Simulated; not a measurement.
CH₅NO₃W, SMILES `C[O][W]([NH2])(=[O])=[O]` at its PBE0-D4/def2-TZVP geometry, where that method's forces vanish. The species carries charge 0 and has multiplicity 1. W: def2 effective core potential.

```xyz
11

C    -1.7760    1.2230   -0.2998
O    -0.5345    0.7153    0.1193
W     0.4408   -0.8749    0.0525
N     2.3016   -0.5284    0.4923
O    -0.1927   -1.9908    1.1831
O     0.3473   -1.5264   -1.5252
H    -2.5799    0.8164    0.3201
H    -1.9644    0.9684   -1.3467
H    -1.7605    2.3098   -0.1934
H     2.6977   -0.7139    1.4013
H     3.0204   -0.3983   -0.2035
```

(1) What forces (eV/Å) does PBE-D4/def2-TZVPP give on these atoms? (Best estimate.)

Results:

(1) The program gave:
```
C1  -0.146  0.054 -0.048
O2   0.109  0.293  0.151
W3   0.399  0.668  0.187
N4   0.015  0.088  0.023
O5  -0.434 -0.758  0.725
O6  -0.084 -0.455 -1.030
H7  -0.194 -0.076  0.124
H8  -0.061 -0.045 -0.229
H9  -0.017  0.243  0.017
H10  0.157 -0.057  0.294
H11  0.258  0.043 -0.214
```

Wall times of runs on this molecule (11 atoms): PBE-D4/def2-TZVPP single point, 2.1 s; PBE0-D4/def2-TZVPP single point, 2.4 s; PBE0-D4/def2-TZVP relaxation, 39 s; PBE0-D4/def2-TZVP vibrational analysis, 2.1 min. They ran on 4 threads of Intel Xeon 6975P-C. The hosts were shared with other jobs. The program was a development build.
